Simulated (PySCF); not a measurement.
Estimate the missing entries of this data sheet.

Compound: [Cu(C2H4)2]+, C₄H₈Cu (charge +1 and singlet state).
Cartesian coordinates in Å at the PBE0-D3(BJ)/def2-SVP level; atoms count from 1:
```xyz
13
C4H8Cu angstrom
Cu     0.0294   -0.0437    0.0022
C     -0.2294    0.5984    2.0231
C      0.2246   -0.6843    2.0277
H      0.4594    1.4476    2.1135
H     -1.3012    0.8257    2.0778
H     -0.4670   -1.5337    2.0873
H      1.2935   -0.9110    2.1262
C     -0.6328   -0.2007   -2.0238
C      0.6404    0.2777   -2.0220
H     -0.8397   -1.2711   -2.1455
H     -1.4939    0.4783   -2.0523
H      0.8453    1.3551   -2.0497
H      1.5020   -0.3904   -2.1424
```

| property | level | value |
| --- | --- | --- |
| rotational constants A, B, C | PBE0-D3(BJ)/def2-SVP | 12.058, 1.997, 1.993 GHz |
| HOMO energy | wB97X-D/def2-SVPD | -15.28 eV |
| LUMO energy | wB97X-D/def2-SVPD | -4.55 eV |
| lowest singlet excitation | TDDFT wB97X-D/def2-SVPD | 5.43 eV (228 nm, f = 0.028) |
| strongest line among the 15 lowest singlet transitions | TDDFT wB97X-D/def2-SVPD | S10 at 6.44 eV (192 nm, f = 0.169) |
| lowest triplet excitation (Tamm–Dancoff) | TDA wB97X-D/def2-SVPD | 4.69 eV |
| static isotropic polarisability | wB97X-D/def2-SVPD | 61.0 au |
| vertical ionisation energy | ΔSCF wB97X-D/def2-SVPD | 15.56 eV |
| vertical electron affinity | ΔSCF wB97X-D/def2-SVPD | ? |
| electronic spatial extent ⟨r²⟩ about the centre of nuclear charge | wB97X-D/def2-SVPD | ? |
| 13C chemical shifts (computed TMS as zero) by class | GIAO B3LYP/pcSseg-1 (pcSseg-2 on Cu) | 131.7 (C2/C3/C8/C9) ppm |
| 1H chemical shifts (computed TMS as zero) by class | GIAO B3LYP/pcSseg-1 (pcSseg-2 on Cu) | 6.52 (H4/H5/H6/H7/H10/H11/H12/H13) ppm |
| largest of the computed one-bond spin–spin couplings (means over like bonds) | PBE/pcJ-1 (pcSseg-1 on Cu), spin–dipole term left out | ? |
| core binding energies | ΔSCF SCAN, pcX-2 on the ionised atom (unc-x2c-TZVPall on a metal), pcseg-1 elsewhere, spin-free X2C, 2p3/2 from a spin–orbit splitting computed afterwards within the 2p shell | C1s 296.2 (C2/C3/C8/C9), Cu2p3/2 944.2 (Cu1) eV |

Electronic properties: PySCF, gas phase, density fitting. Metal 2p energies of this one-determinant scheme are less reliable than its 1s energies. NMR classes are plain means over equivalent atoms (diastereotopic ones count apart unless rotation or inversion swaps them), as if these changed places fast; in this geometry the members of some classes differ.

(1) The largest of the computed one-bond spin–spin couplings (means over like bonds)?

(2) What is the vertical electron affinity?

(3) What is the electronic spatial extent ⟨r²⟩ about the centre of nuclear charge?

Results:

(1) 13C–1H +157.8 (C2–H4 and 7 like it), 13C–13C +46.7 (C2–C3 and 1 like it) Hz.

(2) 4.36 eV.

(3) 650 bohr².

The rotational constants are those of a nearly prolate symmetric top. The 15 singlets span 5.43 to 7.61 eV, and their oscillator strengths add up to 0.42. The vertical singlet–triplet gap S1 − T1 is 0.74 eV (TDDFT singlet less Tamm–Dancoff triplet).

Cost: 5 timed runs behind this (inputs of 13 atoms) needed 21 s to 3 min of wall time each (median 42 s), on one thread of Arm Neoverse V1. For example: B3LYP/pcSseg-1 Cu:pcSseg-2 NMR shielding, 21 s; PBE/pcJ-1 Cu:pcSseg-1 indirect spin-spin coupling, 42 s; PBE0-D3(BJ)/def2-SVP geometry optimisation, 86 s; TDDFT wB97X-D/def2-SVPD, 3 min. The times give a sense of scale, and aren't a controlled comparison. The hosts were shared, so the times are rough.
